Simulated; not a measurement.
Reactions of C2H6FNSi, SMILES `FCC=N[SiH3]`.

Computed with an electronic-structure code on PBE0-D4/def2-TZVP structures; ΔE is electronic, products minus reactants. CBS: MP2 limit from def2 TZ/QZ plus the TZ coupled-cluster correction, frozen cores. This one scheme is used for every species. Double bonds are as drawn, so ΔE can hold a change between cis and trans. For Br, Ga, Ge outer-core shells are correlated without core-valence functions, which leaves a few kJ/mol of doubt a bond. Scalar relativity is left out up to krypton. One conformer a species, not always the lowest.

| reaction | CCSD/CBS(def2) (kcal/mol) | MP2/CBS(def2) (kcal/mol) | HF/CBS(def2) (kcal/mol) |
| --- | --- | --- | --- |
| `FC/C=N\[SiH3]` + `[SiH3][CH2][GaH2]` → `[SiH3][SiH2][CH2][GaH2]` + `N=CCF` | 5.5 | 7.3 | 9.6 |
| `FC/C=N\[SiH3]` + `[OH][Al]([Cl])[Br]` → `[SiH3][O][Al]([Cl])[Br]` + `N=CCF` | -20.7 | -19.3 | -24.3 |
| `FC/C=N\[SiH3]` + `[NH2][GeH2][OH]` → `[OH][GeH2][NH][SiH3]` + `N=CCF` | -9.5 | -9.0 | -9.3 |
| `FC/C=N\[SiH3]` + `C=CCN` → `C=CCN[SiH3]` + `N=CCF` | -6.6 | -6.3 | -6.2 |
| `FC/C=N\[SiH3]` + `N[SiH2]O[SiH3]` → `[SiH3]N[SiH2]O[SiH3]` + `N=CCF` | -7.6 | -7.0 | -6.7 |
| `FC/C=N\[SiH3]` + `C=C(O)Cl` → `C=C(Cl)O[SiH3]` + `N=CCF` | -15.3 | -14.9 | -15.9 |
| `FC/C=N\[SiH3]` + `C=N` → `C=N/C=N/[SiH3]` + `CF` | -3.8 | -5.5 | -5.3 |
| `FC/C=N\[SiH3]` + H–F → `F/C=N/[SiH3]` + `CF` | 0.4 | 1.4 | -5.4 |

Task: Give the CCSD(T)/CBS values in the same order. (Estimate.)

Result: the program gave: 5.1, -20.0, -9.5, -6.5, -7.7, -15.3, -4.2, 0.6 kcal/mol.

Largest T1 diagnostic: 0.015, for `C=N/C=N/[SiH3]`.

Wall-clock times of runs on species here (2 to 14 atoms): PBE0-D4/def2-TZVP relaxation (19 runs), 0.76 s to 4 min each on 2 to 4 threads, plus one NVIDIA H100 GPU for one of the runs; PBE0-D4/def2-TZVP vibrational analysis (13 runs), 1.2 s to 4.2 min each on 2 to 4 threads. They ran on various AMD EPYC, Arm Neoverse and Intel Xeon processors (where recorded). Some hosts and some GPUs were shared with other jobs. The program was a development build.
